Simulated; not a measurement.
Rh XIII, 33 electrons, occupied as [Ar] 3d9 4s2 4p4 (not the ground configuration). Calculated with a radial shooting solver on a logarithmic mesh with Libxc functionals: Dirac Kohn-Sham, BLYP, spin-unpolarised, spherical densities, finite nucleus; open shells fill j = l - 1/2 first; Fermi nuclear charge, rms radius 4.4945 fm.

Normalised radial functions P(r) = r R(r) (large component), r in bohr:

r           4p1/2
0.001115   0.0021
0.001267   0.0024
0.00144    0.0029
0.001624   0.0034
0.001845   0.0041
0.002097   0.0049
0.002384   0.0059
0.002709   0.0071
0.003055   0.0085
0.003472   0.0103
0.003946   0.0126
0.004485   0.0153
0.005097   0.0187
0.005793   0.0228
0.006531   0.0276
0.007423   0.0337
0.008437   0.0413
0.009589   0.0505
0.0109     0.0616
0.01229    0.0741
0.01397    0.0900
0.01587    0.1089
0.01804    0.1311
0.0205     0.1570
0.02312    0.1848
0.02628    0.2181
0.02986    0.2548
0.03394    0.2943
0.03858    0.3353
0.04349    0.3733
0.04943    0.4107
0.05618    0.4412
0.06386    0.4601
0.07258    0.4620
0.08249    0.4411
0.093      0.3959
0.1057     0.3163
0.1201     0.2025
0.1365     0.0567
0.1552    -0.1139
0.175     -0.2845
0.1989    -0.4593
0.226     -0.6033
0.2569    -0.6903
0.292     -0.6964
0.3292    -0.6138
0.3741    -0.4277
0.4252    -0.1522
0.4833     0.1840
0.5493     0.5378
0.6193     0.8406
0.7039     1.0864
0.8        1.2166
0.9093     1.2154
1.033      1.0939
1.175      0.8887
1.324      0.6647
1.505      0.4379
1.711      0.2561
1.944      0.1316
2.21       0.0583
2.491      0.0231
2.832      0.0071
3.218      0.0018

4p1/2: eigenvalue -277.06 eV, 2 radial nodes at r = 0.143, 0.452 bohr, <r> = 0.907 bohr, 90 % of the charge inside 1.30 bohr.

The calculation behind this needed 0.14 s on one thread (processor not recorded).
